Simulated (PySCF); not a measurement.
Ranking problems on computed properties.

All species are isolated and taken at one optimised geometry, non-relativistic unless stated; the electronic structure was computed with PySCF and density fitting.

The conformers computed, where there is a choice (atom-mapped SMILES and torsion angles):
- `[CH3:1][CH:2]([CH3:3])[PH:4][CH2:5][PH2:6]`: C1–C2–P4–C5 78°, C2–P4–C5–P6 168°, H–P6–C5–P4 -47°, H–P6–C5–P4 45°
- `[O:1]=[C:2]([F:3])[c:4]1[cH:5][cH:6][cH:7][s:8]1`: O1–C2–C4–C5 180°
- `[H]/[N:4]=[C:3](/[CH:2]=[CH2:1])[S:5]([CH3:6])(=[O:7])=[O:8]`: C1–C2–C3–N4 -168°, C2–C3–S5–C6 67°
- `[O:1]=[CH:2][n+:3]1[cH:4][cH:5][nH:6][cH:7]1`: O1–C2–N3–C4 180°
- `[CH:1]#[C:2]/[C:3]([Cl:4])=[CH:5]/[C:6]([F:7])([F:8])[F:9]`: C3–C5–C6–F7 -61°
- `[O:1]=[C:2]1[CH:3]=[C:4]([CH2:5][OH:6])[C:7](=[O:8])[CH2:9]1`: C3–C4–C5–O6 3°, H–O6–C5–C4 59°

The conformers of `P#CN1CCCC1` aren't listed.

Question: Rank by HOMO energy, highest first (wB97X-D/def2-SVPD at GFN2-xTB geometries).
A. `CC(C)PCP`
B. `[H]/N=C(/C=C)S(C)(=O)=O`
C. `O=C[n+]1cc[nH]c1`
D. `O=C(F)c1cccs1`

Answer: A (-8.82 eV), D (-9.60 eV), B (-9.77 eV), C (-14.95 eV).

Q: By how much do the two ends of that ranking differ?

A: By 6.13 eV, between `CC(C)PCP` and `O=C[n+]1cc[nH]c1`.

Question: Rank by lowest triplet excitation (Tamm–Dancoff), lowest first (TDA wB97X-D/def2-SVPD at GFN2-xTB geometries).
A. `P#CN1CCCC1`
B. `C(PC(C)C)P`
C. `O=C[n+]1cc[nH]c1`
D. `O=C(F)c1cccs1`
E. `[H]/N=C(/C=C)S(C)(=O)=O`

Answer: A (2.85 eV), D (3.35 eV), E (3.63 eV), C (4.15 eV), B (5.51 eV).

Question: Rank by static isotropic polarisability, highest first (wB97X-D/def2-SVPD at GFN2-xTB geometries).
A. `[H]/N=C(/C=C)S(C)(=O)=O`
B. `O=C[N+]1=CNC=C1`
C. `P#CN1CCCC1`
D. `CC(C)PCP`

Answer: D (102.4 au), C (92.8 au), A (82.5 au), B (55.0 au).

Q: Give the two extremes of that set as polarisability volumes in Å³.

A: `O=C[n+]1cc[nH]c1`: 8.15 Å³; `CC(C)PCP`: 15.18 Å³.

Question: Rank by smallest rotational constant, highest first (GFN2-xTB).
A. `O=C(F)c1cccs1`
B. `O=C1C=C(CO)C(=O)C1`
C. `[H]/N=C(/C=C)S(C)(=O)=O`
D. `C#C/C(Cl)=C/C(F)(F)F`
E. `O=C[n+]1cc[nH]c1`

Answer: E (1.690 GHz), C (1.310 GHz), A (1.020 GHz), B (0.874 GHz), D (0.738 GHz).

Question: Rank by electronic spatial extent ⟨r²⟩ about the centre of nuclear charge, highest first (wB97X-D/def2-SVPD at GFN2-xTB geometries).
A. `O=C(F)c1cccs1`
B. `CC(C)PCP`
C. `O=C[n+]1cc[nH]c1`
D. `C(/C=C)(S(C)(=O)=O)=N\[H]`

Answer: B (1364 bohr²), A (1038 bohr²), D (1012 bohr²), C (657 bohr²).

Q: Give the two extremes of that set in Å².

A: `O=C[n+]1cc[nH]c1`: 184 Å²; `CC(C)PCP`: 382 Å².

Question: Rank by HOMO–LUMO gap, highest first (wB97X-D/def2-SVPD at GFN2-xTB geometries).
A. `C([n+]1cc[nH]c1)=O`
B. `P#CN1CCCC1`
C. `O=C(F)c1cccs1`
D. `[H]/N=C(/C=C)S(C)(=O)=O`

Answer: A (9.79 eV), D (9.32 eV), C (9.01 eV), B (8.48 eV).

Timing: 7 timed runs behind this (inputs of 11 to 18 atoms) took 34 to 81 s of wall time each (median 61 s), on one thread of various AMD EPYC and Arm Neoverse processors (where recorded). Some hosts were shared with other jobs.
